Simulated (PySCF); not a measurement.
HN2, charge +1, singlet, at a GFN2-xTB geometry.

PySCF was given this input:
```python
from pyscf import gto, scf

mol = gto.Mole()
mol.atom = '''
    N    -0.000000   -0.000000   -0.435395
    N     0.000000    0.000000    0.644830
    H    -0.000000   -0.000000   -1.466046
'''
mol.basis = 'cc-pvtz'
mol.charge = 1
mol.spin = 0
mol.verbose = 4
mol.build()

mf = scf.RHF(mol)
mf = mf.density_fit(auxbasis='def2-universal-jkfit')
mf.kernel()
```

### Question
What does this run give for the Mulliken (on the basis functions themselves) charges in atom order, number of basis functions, total energy, nuclear repulsion energy, HOMO energy?

### Answer

```
Property                                                                                Value
------------------------------------------------------------------  -------------------------
Mulliken (on the basis functions themselves) charges in atom order  N1 0.32, N2 0.29, H3 0.39
number of basis functions                                                                  74
total energy                                                                     -109.1792 Eh
nuclear repulsion energy                                                           29.3529 Eh
HOMO energy                                                                         -26.73 eV
```
